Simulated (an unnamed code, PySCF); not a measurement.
This unnamed-code input computes a r2SCAN/def2-TZVPD energy:

Unnamed-code input:
```yaml
crystal:
  periodic: [false, false, false]
  atoms:
    - {symbol: B, position_ang: [0.31842589, -0.56037109, -0.14305916]}
    - {symbol: F, position_ang: [0.23682574, 0.07215484, 1.09084122]}
    - {symbol: F, position_ang: [-0.41372902, 0.23916243, -1.01136391]}
basis:
  gaussian:
    orbitals: def2-TZVPD
hamiltonian:
  xc: {name: r2SCAN}
total_charge: -1
output: {forces: true}
```

Write the same calculation for PySCF and say what it gives.


```python
from pyscf import gto, scf, dft

mol = gto.M(
    atom='''
    B     0.31842589   -0.56037109   -0.14305916
    F     0.23682574    0.07215484    1.09084122
    F    -0.41372902    0.23916243   -1.01136391
    ''',
    basis='def2-tzvpd',
    charge=-1,
    spin=0,
    verbose=4,
)

mf = dft.RKS(mol, xc='r2scan').density_fit(auxbasis='def2-universal-jkfit')
mf.grids.level = 4
mf.conv_tol = 1e-9
mf.max_cycle = 100
mf.max_memory = 1500
mf.kernel()
if not mf.converged:
    mf = mf.newton()
    mf.kernel(mf.make_rdm1())
mf.analyze()
```
It gives -224.60731 Eh, and the unnamed code -224.60724 Eh, a difference of 0.07 mEh, from the treatment of integrals and grids.
